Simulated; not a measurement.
Results of a calculation; reference values are marked as such.
Sg II, configuration [Rn] 5f14 6d3 7s2.

Code: a radial shooting solver on a logarithmic mesh with Libxc functionals. Model: scalar-relativistic Kohn-Sham, LDA (Slater exchange, Perdew-Wang correlation), spin-polarised, spherical densities, finite nucleus; open shells are filled with parallel spins first (spin-orbit coupling, left out, can overturn this in heavy ions); Fermi nuclear charge, rms radius 5.97 fm (estimated from 0.836 A^(1/3) + 0.57 fm).

Energy parts (Ry):
part                        energy
total                  -80870.0907
kinetic                102406.4293
electron-nucleus      -211362.9905
Hartree                 29276.6008
exchange-correlation    -1190.1303

Orbitals (lengths in bohr, moments of r in powers of bohr; r(90%) holds 90 % of the orbital's charge):
| orbital | occ. | eigenvalue (Ry) | <r^2> | r(90%) |
|---|---|---|---|---|
| 1s down | 1 | -12170.73 | 0.0001704 | 0.0205 |
| 1s up | 1 | -12170.73 | 0.0001704 | 0.0205 |
| 2s up | 1 | -2413.044 | 0.002495 | 0.0719 |
| 2s down | 1 | -2413.039 | 0.002495 | 0.0719 |
| 2p up | 3 | -1882.048 | 0.002456 | 0.0734 |
| 2p down | 3 | -1882.043 | 0.002456 | 0.0734 |
| 3s up | 1 | -636.5793 | 0.01611 | 0.175 |
| 3s down | 1 | -636.5774 | 0.01611 | 0.175 |
| 3p up | 3 | -493.6039 | 0.01855 | 0.189 |
| 3p down | 3 | -493.6020 | 0.01855 | 0.189 |
| 3d up | 5 | -396.0946 | 0.01570 | 0.179 |
| 3d down | 5 | -396.0915 | 0.01570 | 0.179 |
| 4s up | 1 | -176.0192 | 0.07237 | 0.362 |
| 4s down | 1 | -176.0154 | 0.07237 | 0.362 |
| 4p up | 3 | -129.6197 | 0.08885 | 0.403 |
| 4p down | 3 | -129.6160 | 0.08885 | 0.403 |
| 4d up | 5 | -92.48771 | 0.09579 | 0.425 |
| 4d down | 5 | -92.48341 | 0.09579 | 0.425 |
| 4f up | 7 | -56.40413 | 0.08824 | 0.422 |
| 4f down | 7 | -56.40015 | 0.08823 | 0.422 |
| 5s up | 1 | -43.22896 | 0.2858 | 0.711 |
| 5s down | 1 | -43.22067 | 0.2858 | 0.712 |
| 5p up | 3 | -28.00585 | 0.3766 | 0.821 |
| 5p down | 3 | -27.99811 | 0.3766 | 0.821 |
| 5d up | 5 | -14.87305 | 0.4968 | 0.957 |
| 5d down | 5 | -14.86413 | 0.4963 | 0.957 |
| 6s up | 1 | -7.37374 | 1.305 | 1.53 |
| 6s down | 1 | -7.32663 | 1.295 | 1.52 |
| 6p up | 3 | -3.68675 | 2.105 | 1.97 |
| 6p down | 3 | -3.60091 | 2.081 | 1.96 |
| 5f up | 7 | -2.87530 | 0.8873 | 1.34 |
| 5f down | 7 | -2.85030 | 0.8758 | 1.33 |
| 7s up | 1 | -1.10113 | 8.484 | 3.96 |
| 7s down | 1 | -1.00657 | 8.957 | 4.09 |
| 6d up | 3 | -0.93655 | 5.309 | 3.26 |
| 6d down | 0 | -0.82462 | 5.567 | 3.37 |

The highest occupied level is 6d up at -12.742 eV. Summed over all electrons, <r^2> = 71.86 bohr^2, which gives a Langevin (diamagnetic) susceptibility term of -56.9 x 10^-6 cm^3/mol. The spin density at the nucleus is -2.24 e/bohr^3 (1s -0.41, 2s -3.00, 3s 0.92, 4s 1.10, 5s 0.31, 6s -65.99, 7s 64.83). The electron density at the nucleus is 2.33e+07 e/bohr^3 (large components only).

The run behind this took 0.37 s of wall time on one thread (processor not recorded).
